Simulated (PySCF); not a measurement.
Al(F)(Me)2(SH2) (C2H8AlFS), SMILES S.[CH3][Al]([F])[CH3] (of its parts, which are bonded in the computed structure), neutral, multiplicity 1. Atoms are numbered in the order given.

```xyz
13

Al     0.6402     0.2549    -0.0038
F      1.1610    -0.8372    -1.1924
C      1.1406    -0.1850     1.8367
H      1.0924    -1.2696     2.0363
H      0.4958     0.3221     2.5758
H      2.1770     0.1295     2.0532
C      0.2350     2.0640    -0.6317
H     -0.4227     2.6108     0.0665
H     -0.2525     2.0633    -1.6221
H      1.1562     2.6644    -0.7344
S     -1.7518    -0.6804     0.0244
H     -1.8732    -0.7174    -1.3176
H     -1.3686    -1.9705     0.1024
```
Charge 0, spin multiplicity 1.

Geometry: ωB97X-D3(BJ)/def2-SVP. The structure was generated by enumeration; whether it is a known compound was not checked.

Level of theory: IEF-PCM-M06-2X/def2-SVP in PySCF.

The values are the electrostatic part of the solvation free energy, E(continuum) − E(gas) at the gas-phase geometry, in a cavity of scaled van der Waals radii (PySCF's table); cavitation and dispersion terms are not included. A continuum can't describe solvent molecules that bind to the metal. In vacuum the orbital gap is 9.43 eV. The dipole moment in vacuum is 3.21 D.

Computed values in water (ε = 78.36), chlorobenzene (ε = 5.70), n-hexane (ε = 1.88):
```
solvent            ε  ΔG(elec) (kcal/mol)  dipole (D)  gap (eV)
-------------  -----  -------------------  ----------  --------
water          78.36                 -8.8        3.82     10.09
chlorobenzene   5.70                 -6.9        3.68     10.00
n-hexane        1.88                 -3.4        3.44      9.77
```
